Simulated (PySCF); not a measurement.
Ionisation of dimethylphenylphosphine

Parent: dimethylphenylphosphine, `CP(C)c1ccccc1` (C8H11P). Non-hydrogen atoms are numbered in `[CH3:1][P:2]([CH3:3])[c:4]1[cH:5][cH:6][cH:7][cH:8][cH:9]1`. These are map numbers, not IUPAC locants.

Computed at ωB97X-D3(BJ)/aug-pcseg-1 // PBE0-D3(BJ)/def2-SVP with PySCF (density fitting, grid level 2). SCF options: damp 0.5. Thermal corrections: GFN2-xTB frequencies, unscaled, ideal gas at 298.15 K and 1 bar, quasi-RRHO entropy. These were taken at the GFN2-xTB minima.

Frontier levels of the parent: HOMO -8.39 eV, LUMO 0.69 eV.

Oxidation to the radical cation:
* Vertical ionisation energy (electronic): 8.11 eV
* Adiabatic ionisation energy (with zero-point energy): 7.46 eV
* Adiabatic, electronic part: 7.51 eV
* Vertical gap at the product's structure: 6.77 eV
* Inner reorganisation energy (four-point): 1338 meV
* Relaxation of product / of parent: 599 / 738 meV
* ⟨S²⟩ of the product: 0.771
* Largest spin populations: P2 0.72, C7 0.14, C5 0.11, C9 0.11
* Largest changes of atomic charge: P2 0.47
* Distances that move most (Å): P2–C4 1.839 → 1.760; C1–P2 1.850 → 1.802; P2–C3 1.850 → 1.802; C4–C9 1.403 → 1.413
* Potential in dichloromethane: 5.62 V absolute (solvation -18 → -193 kJ/mol)

Solvents are IEF-PCM continua (electrostatics only, gas-phase structures); absolute potentials refer to an electron at rest in vacuum.

Measured values (NIST Chemistry WebBook, evaluated or the median of agreeing entries): vertical ionisation energy 8.38 eV (computed 8.11, difference -0.28); adiabatic ionisation energy 7.70 eV (computed 7.46, difference -0.23).

Differences come from unrounded values, so a last digit can differ from that of the printed terms.

Time and hardware: the PySCF run behind this (20 atoms in its input) took 9.1 min of wall time on one thread of Arm Neoverse V1, with a peak memory of 1.7 GiB. The host was shared with other jobs.
